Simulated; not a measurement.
The gradient vanishes at this geometry of AlH4.

```xyz
5

Al     0.0000     0.0000     0.0000
H     -0.3915     0.0000     1.5966
H      1.3748     0.0000    -0.9013
H     -0.4916     1.5296    -0.3476
H     -0.4916    -1.5296    -0.3476
```
Charge 0, spin multiplicity 2.

### Question
A frequency calculation with PBE-D3(BJ)/def2-TZVP, unrestricted follows. What does it show?

### Answer
Saddle of order 2, 344i, 344i cm⁻¹. Vibrational wavenumbers (cm⁻¹): 344i, 344i, 535, 599, 691, 1531 (the lowest ones). One mode of the degenerate imaginary pair moves mainly H2, H3. Stepping along it and relaxing lowers the energy by 81.3 kJ/mol: it rearranges (lost Al1–H3 and Al1–H5; formed H3–H5) to a complex of AlH2 and H2; the H2 unit (H3–H5 0.78 Å) sits side-on at Al1, and the point group is then Cs (minimum). The finite-difference Hessian keeps the D3 coordination weights fixed. At the final point <S²> = 0.75.
